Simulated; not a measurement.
Input (RPA@PBE/cc-pVTZ):

Input:
```yaml
crystal:
  periodic: [false, false, false]
  atoms:
    - {symbol: C, position_ang: [-1.60582697, -1.02727138, 0.44739411]}
    - {symbol: C, position_ang: [-1.80447749, 0.51043250, 0.56342512]}
    - {symbol: C, position_ang: [-0.47463918, 1.08763206, 0.18295286]}
    - {symbol: C, position_ang: [0.41342673, 0.06265570, -0.12254029]}
    - {symbol: C, position_ang: [-0.18079215, -1.18696407, 0.01131794]}
    - {symbol: C, position_ang: [1.76763723, 0.26788917, -0.52393026]}
    - {symbol: N, position_ang: [2.86034760, 0.43349175, -0.84781121]}
    - {symbol: H, position_ang: [-2.29608539, -1.47589989, -0.27367452]}
    - {symbol: H, position_ang: [-1.79137476, -1.53683537, 1.39796277]}
    - {symbol: H, position_ang: [-2.09461610, 0.81047977, 1.57508486]}
    - {symbol: H, position_ang: [-2.59932673, 0.87141524, -0.09655242]}
    - {symbol: H, position_ang: [-0.24238715, 2.14065299, 0.15121527]}
    - {symbol: H, position_ang: [0.30938786, -2.13049889, -0.17107438]}
basis:
  gaussian:
    orbitals: cc-pVTZ
hamiltonian:
  xc: pbe
magnetization: {spin_polarized: true, initial_magnetization: 1}
correlation: {method: rpa, electrons: outside_noble_gas}
```

End of the output:

```
integrals: 0.84 GiB planned
1702 factors; integrals over basis functions are off by at most 1.3e-3 eV
0.41 GiB of the device are held for the grids
1.46 GiB of device memory are held for the factors and their scratch space
mean field: 2.09 GiB planned
mean field evaluation 1: about -7786.1143 eV, gradient 5.5e1 eV
mean field evaluation 2: about -7786.1008 eV, gradient 5.5e1 eV
mean field evaluation 4: about -7798.2808 eV, gradient 2.2e1 eV
mean field evaluation 8: about -7800.3288 eV, gradient 3.9e-1 eV
mean field evaluation 16: about -7800.3269 eV, gradient 4.2e-4 eV
mean field -7800.32691489 eV, -286.6567268706 hartree, gradient 7.4e-6 eV, S^2 0.766343; 0 other end points of the search recorded, 0 dependent functions left out
7 core orbitals not correlated
reference -7758.75415846 eV, -285.1289562508 hartree; 18, 17 occupied and 269, 270 virtual orbitals, 1702 factors
Total energy: -7807.67937299 eV, -286.9269247222 hartree
```

It need not be the lowest isomer of its formula.
